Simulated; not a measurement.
Neutral livermorium, 116 electrons, occupied as [Rn] 5f14 6d10 7s2 7p4 (a chosen configuration; the ground configuration is not known). Method: scalar-relativistic Kohn-Sham, BLYP, spin-polarised, spherical densities, finite nucleus; open shells are filled with parallel spins first (spin-orbit coupling, left out, can overturn this in heavy ions); Fermi nuclear charge, rms radius 6.12 fm (estimated from 0.836 A^(1/3) + 0.57 fm); computed with a radial shooting solver on a logarithmic mesh with Libxc functionals.

Normalised radial functions P(r) = r R(r), r in bohr:

r            6d up    7s up
0.0009642   0.0000   0.0713
0.001328    0.0001   0.0795
0.001829    0.0002   0.0859
0.002518    0.0004   0.0887
0.003468    0.0010   0.0850
0.004776    0.0022   0.0714
0.006577    0.0048   0.0445
0.009057    0.0106   0.0024
0.01247     0.0223  -0.0510
0.01718     0.0453  -0.1017
0.02365     0.0862  -0.1220
0.03257     0.1490  -0.0794
0.04486     0.2235   0.0329
0.06178     0.2659   0.1503
0.08508     0.1967   0.1396
0.1172     -0.0334  -0.0567
0.1613     -0.3033  -0.2271
0.2222     -0.3012  -0.0585
0.306       0.1143   0.2769
0.4214      0.5046   0.1680
0.5803      0.2626  -0.3332
0.7991     -0.4681  -0.3737
1.101      -0.9565   0.2532
1.516      -0.8678   0.7992
2.087      -0.4905   0.7765
2.874      -0.1819   0.4267
3.958      -0.0420   0.1390
5.451      -0.0053   0.0248
7.507      -0.0003   0.0021
10.34      0.0000   0.0001

6d up: eigenvalue -26.195 eV, 3 radial nodes at r = 0.113, 0.285, 0.657 bohr, <r> = 1.41 bohr, 90 % of the charge inside 2.07 bohr. 7s up: eigenvalue -21.536 eV, 6 radial nodes at r = 0.00920, 0.0414, 0.109, 0.234, 0.471, 0.985 bohr, <r> = 1.96 bohr, 90 % of the charge inside 2.82 bohr.

The run behind this took 3.7 s of wall time on one thread (processor not recorded).
